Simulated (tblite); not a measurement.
Species: C5H11BOSi.
Atom-mapped SMILES: `[BH2:1][Si@:2]1([CH2:3][CH3:4])[CH2:5][O:6][C:7]1=[CH2:8]` (hydrogens: H9, H10 on B1; H11, H12 on C3; H13, H14, H15 on C4; H16, H17 on C5; H18, H19 on C8)

Computed with GFN2-xTB (tblite), gas phase: L-BFGS steps from a force-field or distance-geometry start until the largest atomic force falls under 0.01 eV/Å.

Geometry at step 7:
```
atom  x, y, z in Å
B1     -0.1545    2.0725    0.8830
Si2    -0.1581    0.4649   -0.2186
C3      1.3764   -0.6619   -0.2459
C4      2.4467   -0.0292    0.6566
C5     -1.1546    0.3623   -1.8680
O6     -2.3443   -0.0204   -1.1535
C7     -1.7692   -0.5178    0.0079
C8     -2.1778   -1.5409    0.7404
H9     -1.1462    2.4019    1.4358
H10     0.8276    2.7068    1.0330
H11     1.7779   -0.8155   -1.2534
H12     1.1194   -1.6568    0.1321
H13     3.0894    0.6280    0.0731
H14     3.0440   -0.7572    1.2044
H15     1.9920    0.5965    1.4214
H16    -1.2822    1.2303   -2.5155
H17    -0.8829   -0.4961   -2.4877
H18    -1.4910   -1.8998    1.4873
H19    -3.1224   -2.0583    0.6599
```

Q: Give the atomic forces at this geometry.

A: 
```csv
atom,Fx (eV/Å),Fy (eV/Å),Fz (eV/Å)
B1,-0.065,0.310,-0.032
Si2,0.005,-0.130,0.026
C3,0.435,-0.063,0.214
C4,0.046,0.076,0.109
C5,-0.166,-0.087,-0.014
O6,-0.277,0.125,-0.040
C7,0.086,-0.336,-0.393
C8,-0.034,-0.040,0.104
H9,0.357,0.000,-0.113
H10,-0.272,-0.066,0.042
H11,-0.022,0.043,0.190
H12,0.002,0.151,-0.022
H13,0.093,-0.172,0.056
H14,0.115,-0.072,-0.360
H15,-0.077,-0.038,0.078
H16,-0.312,-0.005,0.186
H17,0.188,0.095,-0.117
H18,-0.187,0.066,0.256
H19,0.086,0.146,-0.169
```

The largest, 0.52 eV/Å, acts on C7; the rms over all components is 0.169 eV/Å. The forces sum to zero within rounding, as they must for an isolated molecule in no field.

Q: Give the force on C7 in Eh/bohr and in nN.

A: 0.524 eV/Å ÷ 51.422 = 0.01019 Eh/bohr, and 0.524 eV/Å × 1.602 = 0.84 nN.

Q: How far is this geometry from the end of the optimisation?

A: 0.444 eV above it, and 0.885 Å rms away after alignment. The bonds farthest from their final lengths, with half the difference of the two atoms' forces along the bond (positive lengthens):

| bond | now (Å) | final (Å) | force along bond (eV/Å) |
| --- | --- | --- | --- |
| Si2–C7 | 1.901 | 1.923 | -0.01 |
| Si2–C5 | 1.930 | 1.948 | +0.06 |
| Si2–C3 | 1.904 | 1.921 | +0.15 |
| O6–C7 | 1.388 | 1.373 | +0.01 |
| B1–H9 | 1.182 | 1.169 | -0.24 |
| C3–C4 | 1.536 | 1.525 | -0.14 |

The angle farthest from its final value is B1–Si2–C7, 111.1° against 116.7°.

Of the 6 listed bonds off by 0.010 Å or more, this force points towards the final length in 4.

What follows is the cost of the whole relaxation. Time: 3.4 s. Hardware: one thread, Arm Neoverse N1 (aarch64), shared host.
